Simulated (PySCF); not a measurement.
An unknown gives this computed stick spectrum. Method: TDDFT wB97X-D/def2-SVPD, vertical, gas phase, core orbitals frozen in the response (PySCF 2.14.0, density-fitted response routines). Geometries: GFN2-xTB, one conformer each.

| state | E (eV) | f | main configurations (H = HOMO, L = LUMO) |
| --- | --- | --- | --- |
| S1 | 6.44 | 0.059 | H→L (73%), H→L+1 (18%) |
| S2 | 7.04 | 0.048 | H→L+2 (46%), H-1→L (25%) |
| S3 | 7.18 | 0.035 | H→L+3 (44%), H→L+1 (27%), H-1→L (9%) |
| S4 | 7.26 | 0.012 | H→L+2 (42%), H-1→L (28%), H-1→L+1 (9%) |
| S5 | 7.52 | 0.029 | H→L+1 (35%), H→L+3 (34%), H→L (11%) |
| S6 | 8.02 | 0.0095 | H-1→L+2 (37%), H-1→L+3 (32%) |
| S7 | 8.32 | 0.015 | H-1→L+1 (17%), H→L+6 (14%), H-1→L (13%) |
| S8 | 8.34 | 0.027 | H→L+4 (62%), H-1→L+3 (8%) |

Question: Which candidate is it? All have the formula C5H12N2.
A. `CN(N)C1CCC1`
B. `N(/N(C)CC)=C/C`
C. `CN/N=C/C(C)C`

Answer: A. Its S1, at 6.44 eV, is the highest among the candidates; the nearest of the others has S1 at 5.83 eV. S1 is HOMO→LUMO (73%), HOMO→LUMO+1 (18%). Löwdin shares by element: HOMO nitrogen 67%, carbon 15% or more (atoms not listed hold the other 18%); LUMO carbon 19% or more, hydrogen 19% or more (atoms not listed hold the other 62%). At the same level the other candidates give, for their lowest levels:
- `CN/N=C/C(C)C`: 5.75 eV (f 0.299); 5.97 eV (f 0.042); 6.13 eV (f 0.018); 6.83 eV (f 0.007); 7.11 eV (f 0.020); T1 3.84 eV; HOMO -7.80, LUMO 2.19 eV
- `C/C=N\N(C)CC`: 5.83 eV (f 0.009); 5.88 eV (f 0.016); 5.96 eV (f 0.322); 6.62 eV (f 0.018); 6.80 eV (f 0.010); T1 3.90 eV; HOMO -7.46, LUMO 2.30 eV

The values belong to the conformer `[CH3:1][N:2]([NH2:3])[CH:4]1[CH2:5][CH2:6][CH2:7]1`: C1–N2–C4–C5 171°, H–N3–N2–C1 -163°, H–N3–N2–C1 78°.
Triplets come from the Tamm–Dancoff approximation.

Cost: 3 timed runs behind this (TDDFT wB97X-D/def2-SVPD; inputs of 19 atoms) took 56 to 79 s of wall time each, on one thread of Arm Neoverse N1 or Arm Neoverse V2 (where recorded). Some hosts were shared with other jobs, which can slow a run.
